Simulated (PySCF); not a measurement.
Atoms are numbered as in `[Br:1][c:2]1[cH:3][cH:4][s:5][cH:6]1` (H(Xn): hydrogen on atom n).

Geometry: PBE0-D3(BJ)/def2-TZVP; GIAO absolute shieldings from PySCF 2.14, gas phase, non-relativistic, averaged over equivalent atoms.

At KT3/pcSseg-2 (292 basis functions, 52 s wall time on 1 thread of an Arm Neoverse V1, shared host):
```csv
atoms,σ (ppm)
Br1,2099.1
C3,54.8
C2,58.1
C4,60.8
C6,63.2
S5,292.1
H(C4),24.40
H(C3),24.49
H(C6),24.63
```

What do these become at B97-2/pcSseg-2?

## Answers


```json
{"atoms": "Br1", "σ at B97-2/pcSseg-2": "2126.8", "change": "+27.7"}
{"atoms": "C3", "σ at B97-2/pcSseg-2": "48.6", "change": "-6.2"}
{"atoms": "C2", "σ at B97-2/pcSseg-2": "51.2", "change": "-6.9"}
{"atoms": "C4", "σ at B97-2/pcSseg-2": "52.2", "change": "-8.6"}
{"atoms": "C6", "σ at B97-2/pcSseg-2": "54.8", "change": "-8.4"}
{"atoms": "S5", "σ at B97-2/pcSseg-2": "264.9", "change": "-27.2"}
{"atoms": "H(C4)", "σ at B97-2/pcSseg-2": "24.24", "change": "-0.16"}
{"atoms": "H(C3)", "σ at B97-2/pcSseg-2": "24.38", "change": "-0.11"}
{"atoms": "H(C6)", "σ at B97-2/pcSseg-2": "24.41", "change": "-0.22"}
```

The largest change is at Br1 (bromine bonded to C). Cost: 292 basis functions, 37 s wall time on 1 thread of an Arm Neoverse V1, shared host. The order of the carbon signals is the same at both levels.

The calculation has no spin–orbit term, so carbons bonded to Br come out too deshielded (the heavy-atom effect is absent).
